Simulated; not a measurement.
Other settings, tried on methyldiphenylsulfonium 2,4-difluorobenzenesulfonate (C19H16F2O3S2).

```yaml
crystal:
  periodic: [false, false, false]
  atoms:
    - {symbol: C, position_ang: [-1.300001, -0.856554, 0.407177]}
    - {symbol: S, position_ang: [-0.692345, 0.789682, -0.046787]}
    - {symbol: C, position_ang: [-2.208159, 1.753289, 0.282806]}
    - {symbol: C, position_ang: [-2.780005, 1.873229, 1.561282]}
    - {symbol: C, position_ang: [-3.961149, 2.611064, 1.711309]}
    - {symbol: C, position_ang: [-4.561936, 3.221962, 0.595758]}
    - {symbol: C, position_ang: [-3.980498, 3.099744, -0.674538]}
    - {symbol: C, position_ang: [-2.794783, 2.363508, -0.836239]}
    - {symbol: C, position_ang: [0.309542, 1.334975, 1.357928]}
    - {symbol: C, position_ang: [0.425554, 2.722903, 1.543713]}
    - {symbol: C, position_ang: [1.235507, 3.200456, 2.582923]}
    - {symbol: C, position_ang: [1.920488, 2.299065, 3.413329]}
    - {symbol: C, position_ang: [1.802589, 0.918239, 3.196963]}
    - {symbol: C, position_ang: [1.000831, 0.416985, 2.159455]}
    - {symbol: H, position_ang: [-1.878329, -0.788113, 1.345903]}
    - {symbol: H, position_ang: [-0.416004, -1.538107, 0.487257]}
    - {symbol: H, position_ang: [-1.939310, -1.163715, -0.440631]}
    - {symbol: H, position_ang: [-2.296468, 1.409349, 2.434332]}
    - {symbol: H, position_ang: [-4.415980, 2.713201, 2.708095]}
    - {symbol: H, position_ang: [-5.489082, 3.801085, 0.721911]}
    - {symbol: H, position_ang: [-4.447102, 3.581064, -1.546957]}
    - {symbol: H, position_ang: [-2.323758, 2.265382, -1.826540]}
    - {symbol: H, position_ang: [-0.114836, 3.427355, 0.894334]}
    - {symbol: H, position_ang: [1.333270, 4.285346, 2.737785]}
    - {symbol: H, position_ang: [2.558876, 2.677231, 4.225940]}
    - {symbol: H, position_ang: [2.357162, 0.207127, 3.826979]}
    - {symbol: H, position_ang: [0.970498, -0.666976, 1.958077]}
    - {symbol: O, position_ang: [1.267682, -2.357574, 0.686109]}
    - {symbol: S, position_ang: [2.094966, -1.603877, -0.337041]}
    - {symbol: O, position_ang: [3.515220, -1.402249, 0.035096]}
    - {symbol: O, position_ang: [1.376526, -0.354325, -0.817271]}
    - {symbol: C, position_ang: [2.109437, -2.680532, -1.794952]}
    - {symbol: C, position_ang: [3.331528, -3.175224, -2.272301]}
    - {symbol: C, position_ang: [3.384793, -4.011552, -3.396303]}
    - {symbol: C, position_ang: [2.186106, -4.342875, -4.039610]}
    - {symbol: F, position_ang: [2.213749, -5.144342, -5.120567]}
    - {symbol: C, position_ang: [0.947135, -3.863811, -3.593134]}
    - {symbol: C, position_ang: [0.929557, -3.031410, -2.470127]}
    - {symbol: F, position_ang: [-0.263143, -2.571661, -2.042027]}
    - {symbol: H, position_ang: [4.240798, -2.878278, -1.728498]}
    - {symbol: H, position_ang: [4.334800, -4.407739, -3.781090]}
    - {symbol: H, position_ang: [0.016267, -4.133295, -4.109817]}
basis:
  gaussian: {orbitals: cc-pVTZ-DK, fitting: {mean_field: def2-universal-jkfit}, point_charges: [{charge: 2.00, position_ang: [7.347, 0.807, -0.075]}]}
hamiltonian: {xc: {name: B97}, pseudopotentials: {relativity: scalar}}
scf: {omitted_lower_state_checks: [starts]}
output: {forces: true}
```

```sh
$ dft run in.yaml --threads 2 --pin off --events-out ev --progress --plain --max-ram 32768MiB --backend cuda --devices 0, --max-vram 18GiB
```

Shortened log:

```
Functional definition: B97
2354 factors; integrals over basis functions are off by at most 9.1e-1 eV
mean field evaluation 1: about -53244.8762 eV, gradient 1.4e2 eV
mean field evaluation 2: about -53196.4473 eV, gradient 2.1e2 eV
mean field evaluation 4: about -53281.5893 eV, gradient 2.0e1 eV
mean field evaluation 8: about -53282.4805 eV, gradient 7.3e-1 eV
mean field evaluation 16: about -53282.4799 eV, gradient 1.5e-3 eV
mean field -53282.47994419 eV, -1958.0950217868 hartree, gradient 3.2e-5 eV, S^2 0.000000; 0 other end points of the search recorded, 0 dependent functions left out
reference -53282.47999623 eV, -1958.0950236995 hartree; 102, 102 occupied and 910, 910 virtual orbitals, 2354 factors
Total energy: -53282.47999623 eV, -1958.0950236995 hartree
Relativity: scalar
Atom 0 force     0.015387    -0.699217     0.144127 eV/Å
Atom 1 force    -0.830283     0.505477     0.347282 eV/Å
Atom 2 force    -0.310630     0.249280    -0.129784 eV/Å
Atom 3 force     0.029289    -0.046039     0.078868 eV/Å
Atom 4 force    -0.004298    -0.009967     0.083662 eV/Å
Atom 5 force    -0.038618     0.034415    -0.032084 eV/Å
Atom 6 force    -0.058311     0.044024    -0.056051 eV/Å
Atom 7 force     0.065611    -0.000499    -0.079030 eV/Å
Atom 8 force     0.294777     0.121145     0.251504 eV/Å
Atom 9 force     0.052354     0.030969     0.027500 eV/Å
Atom 10 force     0.059425     0.131377    -0.037166 eV/Å
Atom 11 force     0.106556     0.013960     0.020672 eV/Å
Atom 12 force     0.150604    -0.057868     0.028503 eV/Å
Atom 13 force     0.028183     0.005270     0.046744 eV/Å
Atom 14 force     0.277145    -0.033316    -0.485343 eV/Å
Atom 15 force    -0.798110     0.498500    -0.020581 eV/Å
Atom 16 force     0.239150     0.172111     0.421624 eV/Å
Atom 17 force    -0.307495     0.244097    -0.424365 eV/Å
Atom 18 force     0.235712    -0.059264    -0.516328 eV/Å
Atom 19 force     0.480999    -0.304965    -0.065912 eV/Å
Atom 20 force     0.240602    -0.254681     0.451565 eV/Å
Atom 21 force    -0.278899     0.061239     0.484035 eV/Å
Atom 22 force     0.264902    -0.364555     0.357080 eV/Å
Atom 23 force    -0.084735    -0.544876    -0.047101 eV/Å
Atom 24 force    -0.370133    -0.176201    -0.352737 eV/Å
Atom 25 force    -0.325835     0.346930    -0.244826 eV/Å
Atom 26 force    -0.083603     0.690916     0.225387 eV/Å
Atom 27 force     1.634763     0.987772    -1.201388 eV/Å
Atom 28 force    -1.966042    -0.284418     0.168943 eV/Å
Atom 29 force     0.019520     0.365650    -0.059440 eV/Å
Atom 30 force     1.570205    -1.351212     0.530334 eV/Å
Atom 31 force     0.278831    -0.057878    -0.127081 eV/Å
Atom 32 force    -0.066344    -0.017478    -0.087062 eV/Å
Atom 33 force     0.146655    -0.035914    -0.083800 eV/Å
Atom 34 force    -0.085503     0.095102     0.139089 eV/Å
Atom 35 force     0.021190     0.335979     0.446332 eV/Å
Atom 36 force    -0.036395    -0.004293    -0.035930 eV/Å
Atom 37 force     0.069000    -0.169431    -0.137214 eV/Å
Atom 38 force     0.444620    -0.176842    -0.176907 eV/Å
Atom 39 force    -0.467742    -0.272380    -0.331165 eV/Å
Atom 40 force    -0.489872     0.170912     0.197263 eV/Å
Atom 41 force     0.459707     0.131284     0.267791 eV/Å
Dipole moment:    -2.898089     1.331642     0.239896 e Å
Checks for a lower state left out: starts
```

Run time 21 s (2 threads of AMD EPYC 7R13 on a shared host and a share (18 GiB) of an NVIDIA H100 80GB HBM3), peak host memory 1.8 GiB.

DK, ANO-RCC and x2c sets are all-electron and run with scalar relativity unless a key says otherwise.
